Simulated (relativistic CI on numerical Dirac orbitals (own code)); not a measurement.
# Slater and spin-orbit integrals, Fl⁸⁸⁺

These numbers are calculated, not measured: Dirac-Coulomb-Breit CI, KLI orbitals optimised for each configuration, model QED (radiative potential, 1s self-energy scaled to tabulated hydrogen-like ionisation energies up to Z = 110 and extrapolated), unscaled Slater integrals (own radial code, finite nucleus).

Slater integrals F^k, G^k are unscaled and averaged over j, outside the closed core [Ne]; ζ comes from projecting the Hamiltonian with its Breit term on Σ l·s of the shell.

- 3s²3p⁶3d⁸: F^2(3d,3d) = 1.0043e+06, F^4(3d,3d) = 647720, ζ(3d) = 1.6859e+06 cm⁻¹; <r>(3d) = 0.1012, <r^2>(3d) = 0.01189 (bohr units).
- 3s²3p⁵3d⁹: ζ(3p) = 1.6536e+07, F^2(3p,3d) = 888820, G^1(3p,3d) = 959230, G^3(3p,3d) = 631460, ζ(3d) = 1.6796e+06 cm⁻¹; <r>(3p) = 0.1077, <r^2>(3p) = 0.0137, <r>(3d) = 0.1012, <r^2>(3d) = 0.0119 (bohr units).
- 3s²3p⁴3d¹⁰: F^2(3p,3p) = 863330, ζ(3p) = 1.654e+07 cm⁻¹; <r>(3p) = 0.1077, <r^2>(3p) = 0.01371 (bohr units).

Problem. Give the Racah parameters of the d shell in 3s²3p⁶3d⁸.

Solution. B = F²/49 − 5F⁴/441 = 13152 cm⁻¹ and C = 35F⁴/441 = 51407 cm⁻¹.

Averages of the first 10 configurations, taken without configuration mixing, which lowers the lowest level and can move excited configurations by several eV; other configurations of the list can lie among them:

| Configuration | Parity | States | Average energy above the lowest level (eV) |
| --- | --- | --- | --- |
| 3s²3p⁶3d⁸ | even | 45 | 430.3 |
| 3s²3p⁵3d⁹ | odd | 60 | 2438.7 |
| 3s²3p⁴3d¹⁰ | even | 15 | 4461.5 |
| 3s3p⁶3d⁹ | even | 20 | 4960.9 |
| 3p⁶3d¹⁰ | even | 1 | 9512.2 |
| 3s²3p⁶3d⁷4s | even | 240 | 4852.0 |
| 3s3p⁵3d¹⁰ | odd | 12 | 6966.3 |
| 3s²3p⁶3d⁷4p | odd | 720 | 5811.2 |
| 3s²3p⁶3d⁷4d | even | 1200 | 6583.5 |
| 3s²3p⁴3d⁹4s | even | 300 | 8856.6 |

Cost: the calculation behind this needed 1.6 s on one thread (processor not recorded).
